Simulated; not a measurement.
Reactions of `CSCc1ccccc1`.

Calculated with an electronic-structure code (gas phase, PBE0-D4/def2-TZVP geometries, no zero-point term in ΔE). CCSD(T)/CBS is the MP2 limit (def2-TZVPP, def2-QZVPP) plus CCSD(T) − MP2 in def2-TZVPP, frozen cores. This one scheme is used for every species, atoms too. For atomizations the MP2-based limit and the directly extrapolated one differ by several kJ/mol either way, and by 10 to 25 for some Ge, Se and Sn compounds, so smaller differences from it don't rank the levels. DFT in def2-TZVPP. No spin–orbit coupling; open shells (•) take unrestricted orbitals. Spin–orbit coupling would lower the free atoms: a little for C, S. Each species was taken in one conformer, which may not be the lowest.

```tsv
reaction	HF/CBS(def2) (kJ/mol)	CCSD/CBS(def2) (kJ/mol)	ωB97M-V (kJ/mol)	CCSD(T)/CBS(def2) (kJ/mol)
`CSCc1ccccc1` + `CCc1ccccc1` → `c1ccc(CCc2ccccc2)cc1` + `CSC`	5	1	0	0
`CSCc1ccccc1` + `CCO` → `CCOc1ccccc1` + `CSC`	9	24	18	25
`CSCc1ccccc1` → `[CH2]` (triplet) + `SCc1ccccc1`	282	424	439	437
`CSCc1ccccc1` → 8 C• + 10 H• + S•	6262	8269	8469	8419
`CSCc1ccccc1` + H₂ → `CSC` + `c1ccccc1`	-82	-51	-46	-43
`CSCc1ccccc1` + `C=CS` → `C/C=C/S` + `SCc1ccccc1`	-16	-10	-9	-9
`CSCc1ccccc1` + NH₃ → `CSCN` + `c1ccccc1`	23	41	40	44
`CSCc1ccccc1` + H₂ → `Cc1ccccc1` + CH₃SH	-92	-62	-57	-54
`CSCc1ccccc1` → `[CH2]` (triplet) + `CSc1ccccc1`	294	430	443	440
`CSCc1ccccc1` + H₂O → `OCc1ccccc1` + CH₃SH	25	52	47	57
```

Largest T1 diagnostic: 0.012, for `C=CS`.

Wall-clock times of runs on species here (2 to 28 atoms): PBE0-D4/def2-TZVPP single point (19 runs), 0.05 to 9 s each on 2 to 10 threads, plus one NVIDIA H100 GPU for 8 of the runs; PBE0-D4/def2-TZVP vibrational analysis (13 runs), 0.15 s to 9 min each on 2 to 4 threads, plus one NVIDIA H100 GPU for 3 of the runs. They ran on various AMD EPYC, Arm Neoverse and Intel Xeon processors (where recorded). Some hosts and some GPUs were shared with other jobs. The program was a development build.
